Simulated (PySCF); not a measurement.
Isomers of C3H7ClO3Si. The calculation used TDDFT B3LYP/def2-SVPD, vertical, gas phase, core orbitals frozen in the response (PySCF 2.14.0, density-fitted response routines). Geometries: GFN2-xTB; one conformer of each isolated species. Triplets are in the Tamm–Dancoff approximation.

A. `CO[C@@H]1CO[Si@@H](Cl)O1`
B. `CO[Si](Cl)(C=O)OC`
C. `COC(=O)OC[SiH2]Cl`
D. `COCC(=O)O[SiH2]Cl`

Lowest singlet levels (six at most, fewer where fewer were computed) with oscillator strengths:

1. 7.25 eV (f 0.003 summed over 2 states); 7.27 eV (f 0.000); 7.45 eV (f 0.017); 7.48 eV (f 0.003); 7.73 eV (f 0.005); 7.79 eV (f 0.015); T1 6.78 eV
2. 3.19 eV (f 0.002); 5.62 eV (f 0.011); 5.98 eV (f 0.019); 6.16 eV (f 0.023); 6.23 eV (f 0.002); 6.28 eV (f 0.001); T1 2.51 eV
3. 7.39 eV (f 0.004); 7.56 eV (f 0.010); 7.70 eV (f 0.025); 7.73 eV (f 0.004); 7.78 eV (f 0.012); 7.96 eV (f 0.021); T1 7.26 eV
4. 5.51 eV (f 0.002); 6.36 eV (f 0.004); 6.55 eV (f 0.023); 6.92 eV (f 0.003); 7.12 eV (f 0.007); 7.47 eV (f 0.003); T1 5.06 eV

Question: Match each spectrum to its molecule.

Answer: 1 = C, 2 = B, 3 = A, 4 = D.
- A: S1 at 7.39 eV, HOMO→LUMO (90%); Löwdin shares by element: HOMO oxygen 56% or more, carbon 16% or more, hydrogen 5% or more (atoms not listed hold the other 24%); LUMO silicon 19%, carbon 12% or more, chlorine 11%, hydrogen 10% or more (atoms not listed hold the other 48%); HOMO -8.02 and LUMO 0.30 eV.
- B: S1 at 3.19 eV, HOMO→LUMO (98%); Löwdin shares by element: HOMO oxygen 49% or more, carbon 20% or more, hydrogen 10% or more, silicon 8%; LUMO carbon 42% or more, oxygen 35% or more, silicon 8%, hydrogen 6% or more; HOMO -6.95 and LUMO -2.04 eV.
- C: S1 at 7.25 eV, HOMO-1→LUMO (82%); Löwdin shares by element: HOMO chlorine 66%, hydrogen 15% or more, silicon 14%; LUMO carbon 41%, silicon 13% (atoms not listed hold the other 46%); HOMO -8.13 and LUMO -0.12 eV.
- D: S1 at 5.51 eV, HOMO→LUMO (83%), HOMO-1→LUMO (15%); Löwdin shares by element: HOMO oxygen 59% or more, carbon 18% or more (atoms not listed hold the other 23%); LUMO carbon 45% or more, oxygen 41% or more; HOMO -7.52 and LUMO -0.68 eV.
A and C have S1 within 0.15 eV of each other; their strongest listed levels stand at 7.70 eV (f 0.025) and 7.45 eV (f 0.017).

Without π bonds the low states are Rydberg-like; a valence basis with one diffuse set may place them up to an eV too high.

Timing: 4 timed runs behind this (TDDFT B3LYP/def2-SVPD; inputs of 15 atoms) took 89 to 97 s of wall time each, on one thread of Arm Neoverse N1. The hosts were shared with other jobs, which can slow a run.
